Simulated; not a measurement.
Program: an electronic-structure code.

The input (input.yaml):

```yaml
crystal:
  periodic: [false, false, false]
  atoms:
    - { symbol: Si, position_ang: [0.568091, -0.213169, -0.135865] }
    - { symbol: S, position_ang: [0.215813, -1.589559, -1.740005] }
    - { symbol: "N", position_ang: [0.359407, 1.382494, -0.749604] }
    - { symbol: H, position_ang: [0.908115, 1.69838, -1.551887] }
    - { symbol: H, position_ang: [1.957362, -0.617342, 0.289999] }
    - { symbol: C, position_ang: [-0.61117, -0.406485, 1.290344] }
    - { symbol: H, position_ang: [-0.988398, -1.043895, -2.07774] }
    - { symbol: H, position_ang: [0.167412, 2.145608, -0.096542] }
    - { symbol: H, position_ang: [-0.556931, -1.433733, 1.691124] }
    - { symbol: H, position_ang: [-0.369882, 0.292557, 2.113181] }
    - { symbol: H, position_ang: [-1.650019, -0.214755, 0.967094] }
magnetization:
  spin_polarized: true
basis:
  gaussian: { orbitals: "6-31G*" }
hamiltonian:
  xc: lda
neb:
  order_check: false
  images: 0
  f_tol: 0.03
  max_iterations: 8
  final_atoms:
    - { symbol: Si, position_ang: [0.78639385, 0.41774002, 0.51917768] }
    - { symbol: S, position_ang: [0.01161717, -0.94342302, -2.20448567] }
    - { symbol: "N", position_ang: [0.47324453, 1.65823648, -0.47722557] }
    - { symbol: H, position_ang: [-0.02880084, 0.40859762, -1.80299438] }
    - { symbol: H, position_ang: [2.13103833, 0.01426318, 1.07809151] }
    - { symbol: C, position_ang: [-0.613434, -0.52174233, 1.27136634] }
    - { symbol: H, position_ang: [-1.29295101, -1.15075775, -1.87024307] }
    - { symbol: H, position_ang: [1.24475957, 2.25008793, -0.8073818] }
    - { symbol: H, position_ang: [-0.48325038, -1.60866388, 1.12422892] }
    - { symbol: H, position_ang: [-0.66521331, -0.32421254, 2.35876192] }
    - { symbol: H, position_ang: [-1.56360391, -0.20002471, 0.81080314] }
  initial_path:
    images:
      - { positions_ang: [[0.568091, -0.213169, -0.135865], [0.215813, -1.589559, -1.740005], [0.359407, 1.382494, -0.749604], [0.908115, 1.69838, -1.551887], [1.957362, -0.617342, 0.289999], [-0.61117, -0.406485, 1.290344], [-0.988398, -1.043895, -2.07774], [0.167412, 2.145608, -0.096542], [-0.556931, -1.433733, 1.691124], [-0.369882, 0.292557, 2.113181], [-1.650019, -0.214755, 0.967094]] }
      - { positions_ang: [[0.59590968, -0.13235123, -0.04754265], [0.25050361, -1.43592012, -1.81436913], [0.35750155, 1.40526038, -0.73718374], [0.77063762, 1.47702906, -1.62957698], [1.96298349, -0.57440644, 0.36419304], [-0.62389981, -0.43221936, 1.31839566], [-0.98363403, -1.02745757, -2.04846137], [0.30583149, 2.21059133, -0.22516752], [-0.58567208, -1.47376769, 1.63806125], [-0.40030097, 0.19104383, 2.18496299], [-1.65006054, -0.20770118, 0.99678746]] }
      - { positions_ang: [[0.62372837, -0.05153346, 0.0407797], [0.28519421, -1.28228123, -1.88873325], [0.3555961, 1.42802675, -0.72476349], [0.63316024, 1.25567812, -1.70726696], [1.96860499, -0.53147089, 0.43838707], [-0.63662963, -0.45795372, 1.34644732], [-0.97887006, -1.01102014, -2.01918274], [0.44425097, 2.27557466, -0.35379305], [-0.61441316, -1.51380238, 1.5849985], [-0.43071994, 0.08953066, 2.25674499], [-1.65010208, -0.20064737, 1.02648092]] }
      - { positions_ang: [[0.65154705, 0.02928431, 0.12910204], [0.31988482, -1.12864235, -1.96309738], [0.35369064, 1.45079313, -0.71234323], [0.49568286, 1.03432717, -1.78495695], [1.97422648, -0.48853533, 0.51258111], [-0.64935944, -0.48368808, 1.37449898], [-0.97410609, -0.99458271, -1.98990412], [0.58267046, 2.34055799, -0.48241857], [-0.64315424, -1.55383707, 1.53193574], [-0.46113892, -0.01198251, 2.32852698], [-1.65014363, -0.19359355, 1.05617438]] }
      - { positions_ang: [[0.67936573, 0.11010209, 0.21742439], [0.35457542, -0.97500346, -2.03746151], [0.35178519, 1.47355951, -0.69992297], [0.35820548, 0.81297623, -1.86264693], [1.97984798, -0.44559978, 0.58677514], [-0.66208925, -0.50942245, 1.40255064], [-0.96934212, -0.97814528, -1.96062549], [0.72108995, 2.40554132, -0.61104409], [-0.67189532, -1.59387176, 1.47887299], [-0.49155789, -0.11349568, 2.40030898], [-1.65018517, -0.18653974, 1.08586784]] }
      - { positions_ang: [[0.70612276, 0.18701157, 0.29286271], [0.26883586, -0.96710835, -2.07921755], [0.38215003, 1.51972875, -0.64424862], [0.2614539, 0.71188158, -1.84773379], [2.01764556, -0.33063404, 0.70960423], [-0.64992544, -0.51250242, 1.36975457], [-1.05024434, -1.0212984, -1.93802988], [0.85200735, 2.36667797, -0.66012852], [-0.62473409, -1.59756979, 1.39021197], [-0.53497174, -0.1661749, 2.38992221], [-1.62853985, -0.18991098, 1.01710166]] }
      - { positions_ang: [[0.73287979, 0.26392105, 0.36830104], [0.1830963, -0.95921324, -2.12097359], [0.41251486, 1.565898, -0.58857427], [0.16470232, 0.61078693, -1.83282066], [2.05544315, -0.2156683, 0.83243333], [-0.63776163, -0.51558239, 1.33695849], [-1.13114656, -1.06445151, -1.91543428], [0.98292476, 2.32781462, -0.70921295], [-0.57757285, -1.60126782, 1.30155096], [-0.5783856, -0.21885411, 2.37953545], [-1.60689454, -0.19328222, 0.94833549]] }
      - { positions_ang: [[0.75963682, 0.34083054, 0.44373936], [0.09735674, -0.95131813, -2.16272963], [0.4428797, 1.61206724, -0.53289992], [0.06795074, 0.50969228, -1.81790752], [2.09324074, -0.10070256, 0.95526242], [-0.62559781, -0.51866236, 1.30416241], [-1.21204879, -1.10760463, -1.89283867], [1.11384217, 2.28895128, -0.75829738], [-0.53041162, -1.60496585, 1.21288994], [-0.62179946, -0.27153332, 2.36914868], [-1.58524923, -0.19665347, 0.87956931]] }
      - { positions_ang: [[0.78639385, 0.41774002, 0.51917768], [0.01161717, -0.94342302, -2.20448567], [0.47324453, 1.65823648, -0.47722557], [-0.02880084, 0.40859762, -1.80299438], [2.13103833, 0.01426318, 1.07809151], [-0.613434, -0.52174233, 1.27136634], [-1.29295101, -1.15075775, -1.87024307], [1.24475957, 2.25008793, -0.8073818], [-0.48325038, -1.60866388, 1.12422892], [-0.66521331, -0.32421254, 2.35876192], [-1.56360391, -0.20002471, 0.81080314]] }
```

Run as:

```bash
$ dft run input.yaml --threads 2 --pin off --max-ram 3072MiB --backend cpu --events-out ev --progress --plain --runs-dir out
```

Problem. Does this input run?

Solution. The program refused the input.

```
Error: 2 input errors — fix all and re-run
  1. invalid value for `neb.images`: must be ≥ 1; got 0
  2. invalid value for `neb.initial_path`: its number of entries is 9 where neb.images is 0 — a listed band holds both endpoints and every movable image in path order, neb.images + 2 = 2 entries, and is never re-spaced: set neb.images to 7, or list 2 entries
```

Run time: the LDA/6-31G* path search behind this (11 atoms in its input) lasted 0.03 s of wall time on 2 threads of Arm Neoverse V1. The host was shared, so the time is rough. The program was a development build.
